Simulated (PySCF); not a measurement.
BH2O3, charge -1. Atoms are numbered in the order given.

```xyz
6

O      0.0000     1.1715    -0.7241
B      0.0000     0.0000     0.1083
O      0.0000    -1.1715    -0.7241
O      0.0000     0.0000     1.4070
H      0.0000     1.9086    -0.1058
H      0.0000    -1.9086    -0.1058
```
Charge -1, spin multiplicity 1.

Geometry optimised at B3LYP-D3(BJ)/def2-SVPD. One conformer was computed; it need not be the lowest.

Calculation: HF/def2-TZVPD (PySCF).

Mulliken values depend strongly on the basis, most of all with diffuse functions as here. ESP charges are fitted to the potential on shells at 1.4 to 2.0 van der Waals radii. Atomic charges (e):

| atom | Mulliken | meta-Löwdin | IAO | ESP fit |
|---|---|---|---|---|
| O1 | -0.68 | -0.69 | -0.73 | -0.80 |
| B2 | 0.63 | 0.62 | 0.68 | 0.95 |
| O3 | -0.68 | -0.69 | -0.73 | -0.80 |
| O4 | -0.87 | -0.89 | -0.92 | -1.08 |
| H5 | 0.30 | 0.33 | 0.35 | 0.37 |
| H6 | 0.30 | 0.33 | 0.35 | 0.37 |
